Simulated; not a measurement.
Consider the redistribution: `[AlH2][SiH]([SiH3])[SiH3]` + `FC[SiH2][ZnH]` → `FC[SiH]([SiH3])[SiH3]` + `[AlH2][SiH2][ZnH]`.

Program: an electronic-structure code. Geometries: PBE0-D4/def2-TZVP. ΔE: electronic, gas phase. CCSD(T)/CBS is the MP2 limit (def2-TZVPP, def2-QZVPP) plus CCSD(T) − MP2 in def2-TZVPP, frozen cores. DFT in def2-TZVPP. Scalar relativity is left out up to krypton. Each species was taken in one conformer, which may not be the lowest.

| level | ΔE (eV) |
| --- | --- |
| r2SCAN-D4 | 0.03 |
| ωB97X-V | 0.04 |
| ωB97M-V | 0.06 |
| B2PLYP | 0.04 |
| HF/def2-QZVPP | 0.04 |
| SCS-MP2/def2-QZVPP | 0.07 |
| HF/CBS(def2) | 0.04 |
| MP2/CBS(def2) | 0.07 |

(1) What does CCSD(T)/CBS give? (Best estimate.)

Largest T1 diagnostic among the species: 0.015.

## Answers

(1) The calculation gave: +0.05 eV. The listed levels differ from it by -0.02, -0.01, 0.01, -0.01, -0.01, 0.02, -0.01, 0.02 eV.

CCSD(T)/CBS has its own doubt, a few kJ/mol, so smaller differences from it don't rank the levels.

Wall-clock times of runs on species here: PBE0-D4/def2-TZVP vibrational analysis (2 runs), 88 to 93 s each. They ran on 4 threads of Arm Neoverse V2 or virtual AMD Turin. Shared hosts; development build.
